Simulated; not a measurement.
Species: Fr75+. Configuration: [Ne] 3s2.

All-electron calculation, scalar-relativistic Kohn-Sham, PBEsol, spin-unpolarised, spherical densities, finite nucleus; Fermi nuclear charge, rms radius 5.6951 fm. Program: a radial shooting solver on a logarithmic mesh with Libxc functionals.

Energy parts (hartree):
part                       energy
total                 -16674.8107
kinetic                20087.6858
electron-nucleus      -37747.4412
Hartree                 1158.8571
exchange-correlation    -173.9124

Orbitals (lengths in bohr, moments of r in powers of bohr; r(max) is where P^2 peaks):
orbital,occ.,eigenvalue (hartree),<r>,<1/r>,r(max)
1s,2,-3985.995,0.01480,111.4,0.008955
2s,2,-931.7522,0.06147,26.55,0.05221
2p,6,-828.3318,0.05626,22.80,0.04386
3s,2,-381.7460,0.1483,10.70,0.1409

The highest occupied level is 3s at -10387.8 eV. The electron density at the nucleus is 4.454e+06 e/bohr^3 (large components only).

The run behind this needed 0.05 s on one thread (processor not recorded).
